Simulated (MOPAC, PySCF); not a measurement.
[Zr(Cl)(CH3)3], neutral singlet in the gas phase. 

Cartesian coordinates (Å):
```xyz
14

Zr    -0.0561    -0.0006     0.0131
Cl    -2.3864    -0.0095     0.4506
C      0.6263    -1.8778    -0.9371
H      1.7312    -1.8386    -1.0872
H      0.1553    -2.0348    -1.9344
H      0.4013    -2.7726    -0.3131
C      0.5373     1.6415    -1.3450
H      1.6338     1.5871    -1.5428
H      0.3226     2.6426    -0.9056
H      0.0133     1.5850    -2.3265
C      1.1426     0.2404     1.8562
H      0.8368     1.1344     2.4461
H      2.2192     0.3617     1.5905
H      1.0570    -0.6485     2.5227
```
Charge 0, spin multiplicity 1.

All levels are single points at this geometry (BP86-D3(BJ)/def2-SVP); Pople sets use spherical d functions. Orbital energies aren't observables, and empty levels follow the basis.

| level | HOMO (eV) | LUMO (eV) | gap (eV) | dipole (D) | vertical IE, Delta-SCF (eV) |
|---|---|---|---|---|---|
| TPSSh-D3(BJ)/def2-TZVP in PySCF | -7.11 | -1.96 | 5.14 | 1.72 | – |
| BP86/6-31G* (LANL2DZ on Zr) in PySCF | -6.48 | -2.61 | 3.87 | 2.37 | – |
| M06-2X/6-31G* (LANL2DZ on Zr) in PySCF | -9.05 | -0.83 | 8.22 | 2.52 | – |
| PBE/6-31G* (LANL2DZ on Zr) in PySCF | -6.38 | -2.48 | 3.90 | 2.38 | – |
| SVWN5/6-31G* (LANL2DZ on Zr) in PySCF | -6.43 | -2.63 | 3.80 | 2.42 | – |
| PM7 in MOPAC | -8.55 | 1.99 | 10.54 | 3.25 | – |
